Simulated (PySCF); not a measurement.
Several orderings of computed values.

Each SMILES stands for a single optimised conformer of the isolated species, non-relativistic unless stated; the electronic structure was computed with PySCF and density fitting.

The conformers computed, where there is a choice (atom-mapped SMILES and torsion angles):
- `[CH3:1][c:2]1[n:3][n:4]([CH3:5])[n:6][c:7]1[C:8]([F:9])([F:10])[F:11]`: N6–C7–C8–F9 0°
- `[CH3:1][C:2]#[C:3][P:4](=[O:5])([CH2:6][CH3:7])[CH2:8][CH3:9]`: C3–P4–C6–C7 51°, C3–P4–C8–C9 72°
- `[CH3:1][C+:2]([CH:3][SiH2:4][Cl:5])[CH2:6][CH2:7][F:8]`: C1–C2–C3–Si4 153°, C2–C3–Si4–Cl5 46°, C1–C2–C6–C7 -82°, C2–C6–C7–F8 -60°
- `[CH3:1][CH2:2][CH2:3]/[CH:4]=[CH:5]/[C:6]([C:7]#[N:8])=[CH:9]/[SiH3:10]`: C1–C2–C3–C4 177°, C2–C3–C4–C5 117°, C4–C5–C6–C7 -2°
- `[OH:1][CH2:2][c:3]1[n:4][cH:5][c:6]([F:7])[o:8]1`: O1–C2–C3–N4 24°, H–O1–C2–C3 -36°
- `[CH3:1][CH2:2][P:3]([SiH2:4][CH3:5])[CH:6]1[CH2:7][CH2:8]1`: C1–C2–P3–Si4 175°, C2–P3–Si4–C5 -173°, C2–P3–C6–C7 -170°
- `[CH:1]#[C:2][CH2:3][Si@:4]([CH3:5])([C:6]#[N:7])[CH:8]([CH3:9])[CH3:10]`: C2–C3–Si4–C5 -67°, C3–Si4–C8–C9 177°
- `[CH3:1][c:2]1[n:3][n:4][c:5]([C:6]([F:7])([F:8])[F:9])[n:10]1[CH3:11]`: N4–C5–C6–F7 1°

The conformers of `CCP1CCC(=O)CC1` and `[SiH3]PC1CCCCC1` aren't listed.

(1) Rank by smallest rotational constant, highest first (GFN2-xTB).
A. `OCc1ncc(F)o1`
B. `Cc1nn(C)nc1C(F)(F)F`
C. `Cc1nn[n-]c1Cl`
D. `CCC/C=C/C(C#N)=C/[SiH3]`
E. `CC#CP(CC)(CC)=O`
F. `CCP([SiH2]C)C1CC1`
G. `C[C+]([CH][SiH2]Cl)CCF` [radical]

(2) Rank by HOMO energy, lowest first (PBE0/pcSseg-1 at GFN2-xTB geometries).
A. `CCP([SiH2]C)C1CC1`
B. `OCC1=NC=C(F)O1`
C. `[NH4+]`
D. `C#CC[Si@](C)(C#N)C(C)C`
E. `Cc1nnc(C(F)(F)F)n1C`

(3) Give the two extremes of that set in hartree.

(4) Rank by HOMO–LUMO gap, lowest first (PBE0/pcSseg-1 at GFN2-xTB geometries).
A. `[SiH3]PC1CCCCC1`
B. `Cc1nn(C)nc1C(F)(F)F`
C. `CCP([SiH2]C)C1CC1`
D. `CCC/C=C/C(C#N)=C/[SiH3]`
E. `C#CC[Si@](C)(C#N)C(C)C`
F. `[NH4+]`
G. `CCP1CCC(=O)CC1`

(5) Rank by dipole moment, lowest first (PBE0/pcSseg-1 at GFN2-xTB geometries).
A. `CCP([SiH2]C)C1CC1`
B. `Cc1nn(C)nc1C(F)(F)F`
C. `CC#CP(=O)(CC)CC`
D. `C#CC[Si@](C)(C#N)C(C)C`
E. `Cc1nnc(C(F)(F)F)n1C`
F. `OCC1=NC=C(F)O1`

Results:

(1) C (1.348 GHz), A (1.080 GHz), G (0.836 GHz), E (0.782 GHz), F (0.716 GHz), B (0.654 GHz), D (0.345 GHz).

(2) C (-22.79 eV), D (-7.72 eV), E (-7.59 eV), B (-7.27 eV), A (-6.55 eV).

(3) `[NH4+]`: -0.837 Eh; `CCP([SiH2]C)C1CC1`: -0.241 Eh.

(4) D (5.23 eV), G (6.43 eV), C (7.03 eV), A (7.19 eV), B (7.36 eV), E (7.59 eV), F (17.02 eV).

(5) A (1.12 D), F (1.35 D), B (3.09 D), D (3.57 D), C (4.66 D), E (6.16 D).

Timing: 12 timed runs behind this (inputs of 5 to 23 atoms) took 1.4 s to 4.4 min of wall time each (median 77 s), on one thread of various AMD EPYC, Arm Neoverse and Intel Xeon processors (where recorded). Some hosts were shared, so the times are rough.
